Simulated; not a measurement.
`O[SiH](F)[SiH2][SiH3]` → `O[SiH]` + `F[SiH2][SiH3]` at 400 K and 1 bar (silylene formation by 1,1-elimination).

Computed with an electronic-structure code on PBE0-D4/def2-TZVP structures; ΔE is electronic, products minus reactants. CCSD(T)/CBS adds triple-zeta CCSD(T) − MP2 to the extrapolated MP2 energy (def2 sets, frozen cores). This one scheme is used for every species. One conformer a species, not always the lowest.

```csv
species,CCSD(T)/CBS energy (Eh),H − E (kJ/mol),S (J/(mol·K))
`O[SiH](F)[SiH2][SiH3]`,-1046.52114,222.1,449.7
`O[SiH]`,-365.43832,70.5,255.7
`F[SiH2][SiH3]`,-681.00067,143.3,339.5
```

H − E and S are ideal-gas, rigid-rotor, harmonic terms from PBE0-D4/def2-TZVP, for one conformer and one mirror image of each species. 1 Eh = 2625.50 kJ/mol, R = 8.31446 J/(mol·K).

Task: By hand: ΔE, ΔH, ΔS and ΔG.

Result: ΔE = (-365.43832) + (-681.00067) − (-1046.52114) = 0.08215 Eh = 215.7 kJ/mol. Δ(H − E) = 70.5 + 143.3 − 222.1 = -8.3, so ΔH = 207.4 kJ/mol. ΔS = 255.7 + 339.5 − 449.7 = 145.5 J/(mol·K). ΔG = 207.4 − 400 × (145.5)/1000 = 149.2 kJ/mol.

Task: By hand: the equilibrium constant, and the temperature at which ΔG would vanish if ΔH and ΔS stayed fixed.

Result: log₁₀ K = −ΔG/(RT ln 10) = -19.5. ΔG = 0 at ΔH/ΔS = 1425 K.

The number of gas molecules changes by +1, which sets the sign of ΔS. A doubt of 5 kJ/mol in ΔE shifts log₁₀ K by 0.7 here. Other conformers and mirror images would add mixing entropy, several J/(mol·K) or more a flexible species. Modes under 60 cm⁻¹, often nearly free rotors, make the harmonic entropy too high. These are equilibria of isolated gas molecules and say nothing of rates. Largest T1 diagnostic: 0.016 (customary marks: 0.02 for closed shells, 0.045 for open ones).

Wall-clock times of runs on species here (4 to 12 atoms): PBE0-D4/def2-TZVP relaxation (3 runs), 2.1 to 57 s each; PBE0-D4/def2-TZVP vibrational analysis (3 runs), 6 s to 2.5 min each. They ran on 2 to 4 threads of Arm Neoverse V2 or Intel Xeon Platinum 8375C (where recorded). Some hosts were shared, and the program was a development build.
